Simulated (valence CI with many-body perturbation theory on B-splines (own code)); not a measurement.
The numbers below are computed, except where a source is named.
## Energy levels of Ra XVIII

Level of theory: valence CI with perturbative core correlation (CI+MBPT): three valence electrons over a frozen Dirac-Fock core [Xe] 4f14, a basis of 9 s, 9 p, 10 d, 8 f, 5 g, 3 h, 1 i functions for each j, with the one-electron correlation potential Σ1, the two-electron term Σ2, the three-electron term Σ3, Breit, model QED; selected CI, second order for the rest (own B-spline code, finite nucleus).

No measured spectrum was set against this ion. As an estimate, terms of the open shell hold to 2 to 4 % of their energy, and close levels can change places. The list stops below the first excitations out of the core. Only levels of the ground parity were solved; by the run's estimate the other parity begins above the list, which can be wrong where configurations are misplaced.

Levels 1 to 19 of 19, with energies above the lowest level, (5d3/2^3) J=3/2. "Leading %" is the weight of the configuration and term that name the level; weights of strongly mixed levels are sums over their largest components and can fall short. In the jj column 3d3/2^4 stands for four electrons in 3d with j = 3/2.

```tsv
No.	Configuration	Term	J	E (cm⁻¹)	Leading %	Leading jj	g
1	5d3	4F	3/2	0.0	55	5d3/2^3 (95 %)	0.660
2	5d3	4F	5/2	45699	86	5d3/2^2 5d5/2 (97 %)	1.051
3	5d3	4P	3/2	55902	41	5d3/2^2 5d5/2 (96 %)	1.233
4	5d3	4F	7/2	60500	44	5d3/2^2 5d5/2 (91 %)	1.074
5	5d3	2G	9/2	62712	42	5d3/2^2 5d5/2 (97 %)	1.064
6	5d3	4P	1/2	63393	61	5d3/2^2 5d5/2 (99 %)	1.896
7	5d3	4P	5/2	93217	54	5d3/2^2 5d5/2 (82 %)	1.358
8	5d3	4F	7/2	106710	55	5d3/2 5d5/2^2 (95 %)	1.087
9	5d3	4F	9/2	112760	53	5d3/2 5d5/2^2 (94 %)	1.141
10	5d3	4P	3/2	119920	41	5d3/2 5d5/2^2 (98 %)	1.143
11	5d3	2P	1/2	123940	61	5d3/2 5d5/2^2 (99 %)	1.438
12	5d3	2H	11/2	127980	100	5d3/2 5d5/2^2 (100 %)	1.090
13	5d3	2D	5/2	129060	48	5d3/2 5d5/2^2 (82 %)	1.201
14	5d3	2D	5/2	138000	45	5d3/2 5d5/2^2 (95 %)	1.108
15	5d3	2F	7/2	141340	84	5d3/2 5d5/2^2 (96 %)	1.106
16	5d3	2D	3/2	166020	58	5d3/2 5d5/2^2 (76 %)	1.010
17	5d3	2G	9/2	172560	54	5d5/2^3 (96 %)	1.145
18	5d3	2D	3/2	195460	65	5d5/2^3 (77 %)	1.014
19	5d3	2D	5/2	210360	65	5d5/2^3 (92 %)	1.161
```

The ionisation energy to 5d2 3F_2 of the next ion comes out as 383.07 eV (NIST: 382 ± 3 eV (theoretical)). All 19 levels together are meant to be complete up to 540310 cm⁻¹.

The calculation behind this took 92 s of wall time on one thread of Arm Neoverse V1. The host was shared, so the time is rough.
